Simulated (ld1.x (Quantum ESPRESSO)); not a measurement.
# Building the TM potential for americium (Am) (PBE, scalar-relativistic).

The input file (ld1.x (Quantum ESPRESSO) 7.5):

```
&input
   title='Am', zed=95., rel=1, dft='PBE', iswitch=3,
   config='[Rn] 5f6 6d1 7s1.75 7p0.25',
   nld=3, rlderiv=2.60, eminld=-6.0, emaxld=5.0, deld=0.02
 /
 &inputp
   pseudotype=2, tm=.true., lloc=-1, rcloc=1.95,
   nlcc=.true., rcore=0.70,
   file_pseudopw='Am.UPF', file_wfcaegen='ae.wfc', file_wfcncgen='nc.wfc', file_beta='beta', file_chi='chi'
 /
3
6S  1  0   2.00   0.00  1.65  1.65  0.0
6P  2  1   6.00   0.00  2.40  2.40  0.0
6D  3  2   1.00   0.00  0.90  0.90  0.0
 &test
   configts(1)='6s2 6p6 6d1 7s1.75 7p0.25'
 /
```

Command:

```bash
ld1.x < Am.in > Am.out
```

The program printed (shortened: banner, matrices, multipoles, cross overlaps and the repeated all-electron block are left out):

```
[... start of the log left out ...]

      Wfc   6S  rcut= 1.642  Using Troullier-Martins method

      Wfc   6P  rcut= 2.390  Using Troullier-Martins method

      Wfc   6D  rcut= 0.901  Using Troullier-Martins method

       Warning: n=3, l=2 expected 0 nodes, found 1
       Setting wfc to zero for this iteration
       (This warning will only be printed once per wavefunction)

     ------------------- End of pseudopotential generation -------------------

     Computing logarithmic derivative in   2.59190

       Warning: n=2, l=1 expected 0 nodes, found 1
       Setting wfc to zero for this iteration
       (This warning will only be printed once per wavefunction)

       Warning: n=3, l=1 expected 1 nodes, found 0
       Setting wfc to zero for this iteration
       (This warning will only be printed once per wavefunction)

       Warning: n=1, l=0 expected 0 nodes, found 1
       Setting wfc to zero for this iteration
       (This warning will only be printed once per wavefunction)

     [... 2 repeated lines left out ...]
       (This warning will only be printed once per wavefunction)

 %%%%%%%%%%%%%%%%%%%%%%%%%%%%%%%%%%%%%%%%%%%%%%%%%%%%%%%%%%%%%%%%%%%%%%%%%%%%%%
     Error in routine run_pseudo (1):
     Errors in PS-KS equation
 %%%%%%%%%%%%%%%%%%%%%%%%%%%%%%%%%%%%%%%%%%%%%%%%%%%%%%%%%%%%%%%%%%%%%%%%%%%%%%

     stopping ...
```

The run stopped because the pseudo-atom solver did not find the valence states with the expected number of nodes, which is the usual sign of a ghost state.

The run took about 1.1 s on one core of a shared server CPU.
